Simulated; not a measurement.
Species: C3H6O, charge 0, singlet. C3H6O (SMILES CCC=O).
B3LYP-D3(BJ)/def2-TZVP minimum from the program:
```
C
H 1 1.0974
H 1 1.0974 2 104.64
C 1 1.5046 2 106.76 3 -112.95
O 4 1.2036 1 124.95 2 -124.25
H 4 1.1116 5 120.34 1 -180.00
C 1 1.5207 2 111.77 3 121.15
H 7 1.0900 1 110.90 2 -178.90
H 7 1.0900 8 107.31 1 121.26
H 7 1.0903 8 108.46 9 116.98
```

Atomisation energy term by term, kcal/mol (programs: the program). Open shells are spin-unrestricted; no spin-orbit coupling. Correlated methods leave the cores frozen. Rows without X2C or -DK are non-relativistic. CBS(X,Y): correlation extrapolated as X^-3, Hartree-Fock from the larger set. A bracket is a step between two methods taken in the basis named. 'core' is core correlation in cc-pwCVTZ, 'X2C' scalar relativity in cc-pVTZ-DK, both at CCSD(T). For partners of very few electrons the exact lower level stands in for a higher one.

| term | basis | kcal/mol |
|---|---|---|
| Hartree-Fock | cc-pVQZ | 715.60 |
| CCSD correlation | CBS(cc-pVTZ,cc-pVQZ) | 238.87 |
| (T) | CBS(cc-pVTZ,cc-pVQZ) | 15.64 |
| CCSDT(Q) - CCSD(T) | cc-pVDZ | 0.77 |
| core correlation | cc-pwCVTZ | 3.67 |
| scalar relativity | X2C, cc-pVTZ-DK | -0.72 |
| minus zero-point energy | B3LYP-D3(BJ)/def2-TZVP, harmonic | -52.76 |
| sum: D0 |  | 921.1 |
